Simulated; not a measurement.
Consider the formal exchange of groups at the Si–C bond: `[SiH3]C1CCC1` + `C[SiH](C)I` → `C[SiH]([SiH3])I` + `CC1CCC1`.

Calculated with an electronic-structure code (gas phase, PBE0-D4/def2-TZVP geometries, no zero-point term in ΔE). CCSD(T)/CBS adds triple-zeta CCSD(T) − MP2 to the extrapolated MP2 energy (def2 sets, frozen cores). def2 core potentials past Kr. For I outer-core shells are correlated without core-valence functions, which leaves a few kJ/mol of doubt a bond.

| species | HF/def2-QZVPP energy (Eh) |
| --- | --- |
| `[SiH3]C1CCC1` | -446.27327 |
| `C[SiH](C)I` | -665.53034 |
| `C[SiH]([SiH3])I` | -916.57828 |
| `CC1CCC1` | -195.21297 |

Question: Work out ΔE.

Answer: ΔE = (-916.57828) + (-195.21297) − (-446.27327) − (-665.53034) = 0.01236 Eh = +32.5 kJ/mol. CCSD(T)/CBS gives +31.3 kJ/mol.

Largest T1 diagnostic among the species: 0.010.

Wall-clock times of runs on species here: PBE0-D4/def2-TZVP vibrational analysis (2 runs), 2.9 to 5.5 min each. They ran on 4 threads of Arm Neoverse V2. Shared hosts; development build.
